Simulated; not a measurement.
Hg, 80 electrons, occupied as [Xe] 4f14 5d9.75 6s2 7s0.25 (fractional occupations, a model configuration). All-electron calculation, Dirac Kohn-Sham, PBEsol, spin-unpolarised, spherical densities, finite nucleus; open shells are shared between the two j in proportion to 2j + 1; Fermi nuclear charge, rms radius 5.4648 fm. Program: a radial shooting solver on a logarithmic mesh with Libxc functionals.

Normalised radial functions P(r) = r R(r) (large component), r in bohr:

```
   r/bohr * 5p1/2 (the largest magnitude, 1.19, reaches the edge; | marks zero)
 0.003552                             |*
 0.005011                             |*
 0.007068                             | *
  0.01005                             |  *
  0.01418                             |    *
     0.02                             |     *
  0.02843                             |      *
  0.04011                             |     *
  0.05657                             |  *
  0.08044                         *   |
   0.1135                   *         |
   0.1601                      *      |
   0.2276                             |      *
    0.321                             |              *
   0.4528                             |  *
   0.6439          *                  |
   0.9083  *                          |
    1.281           *                 |
    1.822                       *     |
     2.57                            *|
    3.625                             *
    5.154                             *
     7.27                             *
    10.26                             *
    14.58                             *
    20.57                             *
    29.01                             *
```

5p1/2: eigenvalue -82.193 eV, 3 radial nodes at r = 0.0656, 0.194, 0.477 bohr, <r> = 0.971 bohr, 90 % of the charge inside 1.41 bohr.

The calculation behind this took 0.27 s of wall time on one thread (processor not recorded).
